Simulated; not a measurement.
C10H8Br2MnN2⁻, that is Mn(bpy)Br2 with one electron more. Total charge -1; quintet. Geometry PBE-D4/def2-SVP; atoms count from 1.

```xyz
23

Mn    2.2146    1.0563    0.3238
N     0.1652    1.4208    0.6335
C    -0.3474    2.4948    1.2744
C    -1.7012    2.6620    1.5457
C    -2.5987    1.6286    1.1395
C    -2.0882    0.5040    0.5093
C    -0.6915    0.3879    0.2553
C    -0.0598   -0.7463   -0.3650
C    -0.7517   -1.8586   -0.9244
C    -0.0522   -2.8930   -1.5271
C     1.3721   -2.8189   -1.5939
C     1.9951   -1.7090   -1.0336
N     1.3330   -0.7063   -0.4144
H     0.3936    3.2507    1.5876
H    -2.0558    3.5647    2.0636
H    -3.6790    1.7139    1.3364
H    -2.7601   -0.3155    0.2128
H    -1.8512   -1.8840   -0.8869
H    -0.5906   -3.7504   -1.9607
H     1.9696   -3.6058   -2.0764
H     3.0915   -1.5885   -1.0781
Br    3.1863    1.2959    2.5631
Br    3.5064    1.8964   -1.5846
```

Single mean-field runs in def2-TZVP are fitted with def2-universal-jkfit. The relaxed charge -1 quintet is spin-contaminated (final ⟨S²⟩ up to 6.94, 6.00 for a pure state).

(1) Estimate the Mulliken populations from the PBE0/def2-TZVP orbitals of the program.

(2) Where does the spin sit?

(3) And the Mayer bond orders between heavy atoms (over 0.3)?

## Answers

(1) 
```json
{"atom": "Mn1", "charge (e)": "0.67", "spin (α − β)": "4.85", "d electrons": "5.33"}
{"atom": "N2", "charge (e)": "-0.23", "spin (α − β)": "-0.20", "d electrons": "–"}
{"atom": "C3", "charge (e)": "-0.06", "spin (α − β)": "0.08", "d electrons": "–"}
{"atom": "C4", "charge (e)": "-0.15", "spin (α − β)": "-0.18", "d electrons": "–"}
{"atom": "C5", "charge (e)": "-0.12", "spin (α − β)": "-0.06", "d electrons": "–"}
{"atom": "C6", "charge (e)": "-0.21", "spin (α − β)": "-0.01", "d electrons": "–"}
{"atom": "C7", "charge (e)": "0.19", "spin (α − β)": "-0.12", "d electrons": "–"}
{"atom": "C8", "charge (e)": "0.19", "spin (α − β)": "-0.12", "d electrons": "–"}
{"atom": "C9", "charge (e)": "-0.21", "spin (α − β)": "-0.01", "d electrons": "–"}
{"atom": "C10", "charge (e)": "-0.12", "spin (α − β)": "-0.06", "d electrons": "–"}
{"atom": "C11", "charge (e)": "-0.15", "spin (α − β)": "-0.18", "d electrons": "–"}
{"atom": "C12", "charge (e)": "-0.06", "spin (α − β)": "0.08", "d electrons": "–"}
{"atom": "N13", "charge (e)": "-0.23", "spin (α − β)": "-0.20", "d electrons": "–"}
{"atom": "H14", "charge (e)": "0.12", "spin (α − β)": "0.00", "d electrons": "–"}
{"atom": "H15", "charge (e)": "0.09", "spin (α − β)": "0.01", "d electrons": "–"}
{"atom": "H16", "charge (e)": "0.09", "spin (α − β)": "0.01", "d electrons": "–"}
{"atom": "H17", "charge (e)": "0.08", "spin (α − β)": "0.00", "d electrons": "–"}
{"atom": "H18", "charge (e)": "0.08", "spin (α − β)": "0.00", "d electrons": "–"}
{"atom": "H19", "charge (e)": "0.09", "spin (α − β)": "0.01", "d electrons": "–"}
{"atom": "H20", "charge (e)": "0.09", "spin (α − β)": "0.01", "d electrons": "–"}
{"atom": "H21", "charge (e)": "0.12", "spin (α − β)": "0.00", "d electrons": "–"}
{"atom": "Br22", "charge (e)": "-0.64", "spin (α − β)": "0.04", "d electrons": "–"}
{"atom": "Br23", "charge (e)": "-0.64", "spin (α − β)": "0.04", "d electrons": "–"}
```
Mulliken values depend strongly on the basis.

(2) Summed by element: Mn 4.85, N -0.41, C -0.57, H 0.04, Br 0.08, of 4 unpaired in all. Largest on single atoms: Mn1 4.85, N13 -0.20, N2 -0.20.

(3) Mn1–N2 0.47 (2.10 Å); Mn1–N13 0.47 (2.10 Å); Mn1–Br22 0.65 (2.45 Å); Mn1–Br23 0.65 (2.45 Å); N2–C3 1.45 (1.35 Å); N2–C7 1.06 (1.39 Å); C3–C4 1.51 (1.39 Å); C4–C5 1.26 (1.43 Å); C5–C6 1.60 (1.39 Å); C6–C7 1.29 (1.42 Å); C7–C8 1.24 (1.44 Å); C8–C9 1.29 (1.42 Å); C8–N13 1.06 (1.39 Å); C9–C10 1.60 (1.39 Å); C10–C11 1.26 (1.43 Å); C11–C12 1.51 (1.39 Å); C12–N13 1.45 (1.35 Å).
